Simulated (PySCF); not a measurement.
Series: molecular n-dopants and donors. Gas-phase values, no solvent. Each species was relaxed from one start; no search for lower structures was made at this level. TTF stayed planar and centrosymmetric, hence its zero dipole; the free molecule bends easily into a polar boat form. Strings in code marks are SMILES.

All values below come from PBE0-D3(BJ)/def2-SVP // B3LYP-D3(BJ)/def2-SVP (PySCF 2.14.0). Excitations are Tamm–Dancoff values on a coarser integration grid. The basis has no diffuse functions, so Rydberg states are missing or too high.

```
species                                              S1 excitation (TDA) (eV)  dipole moment (D)
---------------------------------------------------  ------------------------  -----------------
TTF `C1=CSC(=C2SC=CS2)S1`                                                2.76               0.00
dihydrodimethylphenazine `CN1c2ccccc2N(C)c2ccccc21`                      3.59               0.51
dipyranylidene `C1=CC(=C2C=COC=C2)C=CO1`                                 3.16               0.00
```
